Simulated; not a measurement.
Two members of one family (Series CuX(NCMe)), computed with an electronic-structure code in the gas phase. The two geometries come from different levels. Binding counts from free atoms in the multiplicity of their measured ground term, without zero-point energy. Names give formal oxidation states. A dash marks a value that wasn't run or was left out as unsound. The structures are stationary points that may keep the symmetry of their start.

First: Cu(NCMe)F (singlet, charge 0, PBE-D4/def2-SVP geometry).

```xyz
8

Cu   -2.552   -0.842    0.461
N    -0.879   -0.292    0.159
C     0.220    0.072   -0.040
C     1.577    0.520   -0.285
H     1.975    1.055    0.601
H     1.608    1.209   -1.154
H     2.239   -0.344   -0.500
F    -4.188   -1.378    0.757
```

```tsv
level	HOMO (eV)	LUMO (eV)	gap (eV)	vertical IE (eV)	vertical triplet (eV)	binding per atom (eV)
revPBE-D4/def2-TZVP	-5.34	-1.81	3.53	–	–	4.12
r2SCAN-D4/def2-TZVP	-5.46	-1.70	3.76	8.92	4.46	4.11
r2SCAN-D4/def2-TZVPD	-5.50	-1.76	3.74	–	–	4.12
PBE0-D4/def2-TZVP	-6.67	-0.99	5.68	8.76	4.33	4.07
ωB97X-V/def2-TZVP	-9.07	1.25	10.33	–	–	4.07
```

Metal–donor distances: 1 × N 1.79 Å, 1 × F 1.75 Å.

Second: Cu(NCMe)H (singlet, charge 0, B3LYP-D4/def2-SVP geometry).

```xyz
8

Cu   -2.4322    1.4197    0.1784
N    -0.8053    0.4610    0.0608
C     0.1928   -0.1176   -0.0129
C     1.4480   -0.8455   -0.1060
H     2.2557   -0.2679    0.3700
H     1.7073   -1.0166   -1.1616
H     1.3589   -1.8181    0.4020
H    -3.7250    2.1850    0.2693
```

Q: What does the change do? Estimate second minus first.

A: 
```csv
level,Δ HOMO (eV),Δ LUMO (eV),Δ gap (eV),Δ vertical IE (eV),Δ vertical triplet (eV),Δ binding per atom (eV)
revPBE-D4/def2-TZVP,0.71,0.28,-0.43,–,–,-0.25
r2SCAN-D4/def2-TZVP,0.73,0.32,-0.41,-0.96,-0.23,-0.25
r2SCAN-D4/def2-TZVPD,0.76,0.29,-0.47,–,–,-0.26
PBE0-D4/def2-TZVP,0.99,0.36,-0.63,-0.91,-0.11,-0.24
ωB97X-V/def2-TZVP,1.10,0.37,-0.73,–,–,-0.24
```

Metal–donor distances: 1 × N 1.89 Å, 1 × H 1.50 Å.

Wall-clock times with 8 atoms in the input: revPBE-D4/def2-TZVP single point (2 runs), 1.1 to 1.4 s each; wB97X-V/def2-TZVP single point (2 runs), 3.9 to 5.5 s each; PBE-D4/def2-SVP relaxation, 5.5 s; PBE0-D4/def2-TZVP single point (6 runs), 2 to 48 s each; B3LYP-D4/def2-SVP relaxation, 6.5 s; r2SCAN-D4/def2-TZVP single point (6 runs), 2.1 to 44 s each; r2SCAN-D4/def2-TZVPD single point (4 runs), 2.9 to 28 s each. They ran on 4 threads of Arm Neoverse V2. The times give a sense of scale, and aren't a controlled comparison. The hosts were shared with other jobs. The program was a development build.
